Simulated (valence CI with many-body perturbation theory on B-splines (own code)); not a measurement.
The numbers below are computed, except where a source is named.
# Pa20+ in three bases

Method: relativistic CI+MBPT: three valence electrons over a frozen Dirac-Fock core [Xe] 4f14, radial functions for each j: 7 s, 7 p, 8 d, 6 f, 4 g, 1 h, with the one-electron correlation potential Σ1 (screened to all orders), the two-electron term Σ2, the three-electron term Σ3, Breit, model QED; selected single and double excitations, second order for the rest, scaled by the run's own slope (own B-spline code, finite nucleus).

No measured spectrum was set against this ion. As an estimate, terms of the open shell hold to 2 to 4 % of their energy, and close levels can change places. Only levels of the ground parity were solved; by the run's estimate the other parity begins above the list, which can be wrong where configurations are misplaced.

The reference run has the lowest level (5d3/2^3) J=3/2 and an ionisation energy of 489.313 eV. Its largest variational space holds 5028 state functions.

Levels are named by their leading jj configuration (3d3/2^4 stands for four electrons in 3d with j = 3/2), which in mixed levels can hold well under half, so a name can repeat and another be missing. Letters in brackets count levels of one name in rising energy.

Changed runs:
A. basis 6 s, 6 p, 5 d, 5 f, 1 g
B. basis 5 s, 5 p, 4 d, 4 f

Excitation energies of the reference run in cm⁻¹, and shifts in cm⁻¹:

| Level | Reference | A | B |
| --- | --- | --- | --- |
| (5d3/2^2 5d5/2) J=5/2 [a] | 62798 | -144 | -443 |
| (5d3/2^2 5d5/2) J=3/2 | 73353 | -76 | +39 |
| (5d3/2^2 5d5/2) J=7/2 | 79674 | -26 | +132 |
| (5d3/2^2 5d5/2) J=9/2 | 81514 | +30 | +409 |
| (5d3/2^2 5d5/2) J=1/2 | 81911 | -43 | +252 |
| (5d3/2^2 5d5/2) J=5/2 [b] | 116607 | +68 | +673 |
| (5d3/2 5d5/2^2) J=7/2 [a] | 142013 | -94 | -154 |
| (5d3/2 5d5/2^2) J=9/2 | 149357 | -86 | +0.2 |
| (5d3/2 5d5/2^2) J=3/2 [a] | 156769 | -31 | +97 |
| (5d3/2 5d5/2^2) J=1/2 | 161350 | +4.0 | +481 |
| (5d3/2 5d5/2^2) J=5/2 [a] | 165437 | +5.8 | +514 |
| (5d3/2 5d5/2^2) J=11/2 | 165996 | +47 | +728 |
| Ionisation energy (eV) | 489.313 | -0.041 | -0.107 |

Cost: 3 timed runs behind this took 45 to 54 s of wall time each, on one thread of Arm Neoverse V2. The hosts were shared with other jobs, which can slow a run.
